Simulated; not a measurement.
CH3Cl2Si: structure from calculated spectroscopic constants

These gas-phase data were calculated for one isomer of CH3Cl2Si at PBE0-D3(BJ)/def2-SVP (harmonic, unscaled wavenumbers; equilibrium rotational constants with average atomic masses):

| Item | Value |
| --- | --- |
| rotational constants | 4.406, 2.356, 1.647 GHz |
| all wavenumbers above 1500 cm⁻¹ | 3186, 3171, 3058 |
| dipole moment | 2.10 D (PBE0/def2-TZVPD) |

Candidates:

(1) `[CH2][SiH](Cl)Cl`, a doublet
(2) `C[Si](Cl)Cl`, a doublet

Q: Which structure fits?

A: Candidate (2). No mode falls between 2000 and 2380 cm⁻¹, where the Si–H stretch of (1) would stand.

The same quantities for all candidates:

```
     rotational constants (GHz)  wavenumbers above 1500 cm⁻¹  dipole (D)  E above the lowest, PBE0-D3(BJ)/def2-SVP (kcal/mol)
(1)         4.435, 2.388, 1.704             3274, 3159, 2293        2.01                                                 14.9
(2)         4.406, 2.356, 1.647             3186, 3171, 3058        2.10                                                  0.0
```

Harmonic stretches to hydrogen usually lie a few per cent above observed fundamentals. Each candidate is one conformer. Open shells are spin-unrestricted. Programs: an electronic-structure code.

Time and hardware: 6 timed runs behind this (inputs of 7 atoms) took 18 s to 2.3 min of wall time each (median 33 s), on one thread of Intel Xeon Platinum 8259CL (Skylake/Cascade Lake). Launch command: `dft run input.yaml --threads 1 --pin off --max-ram 2610MiB --events-out events.jsonl --progress --plain --runs-dir runs`. The hosts were shared with other jobs. The program was a development build.
